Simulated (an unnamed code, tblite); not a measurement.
Cost and result up the ladder for [Ni(NCMe)(NH3)5]2+ (C₂H₁₈N₆Ni²⁺) (27 atoms). The state is a triplet with charge 2. Geometry: PBE-D4/def2-SVP.

Cartesian coordinates in Å:
```
Ni -0.5692 -0.0427 0.1994
N 1.3826 0.0816 -0.4476
C 2.4833 0.1672 -0.8396
C 3.8435 0.2739 -1.3254
H 3.9438 1.1527 -1.9954
H 4.1219 -0.6388 -1.8916
H 4.5467 0.3926 -0.4754
N -2.6167 -0.1622 0.8385
H -3.0001 0.7211 1.2112
H -2.7907 -0.8507 1.5879
H -3.2758 -0.4310 0.0906
N -0.2197 1.6252 1.5264
H -0.8066 2.4608 1.3739
H 0.7495 1.9671 1.4297
H -0.3234 1.4235 2.5335
N -0.8776 -1.7286 -1.1143
H -1.4013 -2.5256 -0.7185
H 0.0256 -2.1296 -1.4128
H -1.3685 -1.5174 -1.9975
N 0.0721 -1.3854 1.7670
H 1.0860 -1.2785 1.9290
H -0.0472 -2.3902 1.5629
H -0.3559 -1.2624 2.6985
N -1.0962 1.3185 -1.3930
H -0.6953 1.0209 -2.2964
H -0.7124 2.2664 -1.2536
H -2.0986 1.4713 -1.5875
```

The unnamed code on 4 threads of Arm Neoverse V1 on a shared host; xTB runs through tblite. Times are rough, summed over both states, and most runs start from the orbitals of an earlier one. No level here is sound enough to serve as a yardstick. The other state is a singlet at its own geometry, which has other bonds, so the gap mixes isomer and spin.

The xTB rows come from tblite. In the singlet geometry the species has come apart into loosely held pieces.

Run but left out: HF/STO-3G (triplet: ⟨S²⟩ 3.02, where a pure state has 2.00); HF/def2-SVP, MP2/def2-SVP (singlet: restricted singlet, unstable towards broken spin symmetry); HF/def2-TZVP (singlet: restricted singlet, unstable in another Hartree–Fock run and untested here).

xTB has no spin-polarisation term.

```tsv
level	functions	wall time	singlet − triplet (eV)	remarks
GFN2-xTB	59	–	0.38	–
GFN1-xTB	77	–	0.32	–
PBE-D4/def2-TZVP	401	25 s	-0.07	restricted SCF unstable in HF (singlet)
r2SCAN-D4/def2-TZVP	401	50 s	0.70	restricted SCF unstable in HF (singlet)
PBE0-D4/def2-TZVP (with forces)	401	83 s	0.74	restricted SCF unstable in HF (singlet)
r2SCAN0-D4/def2-TZVP (with forces)	401	2.1 min	1.36	restricted SCF unstable in HF (singlet)
```
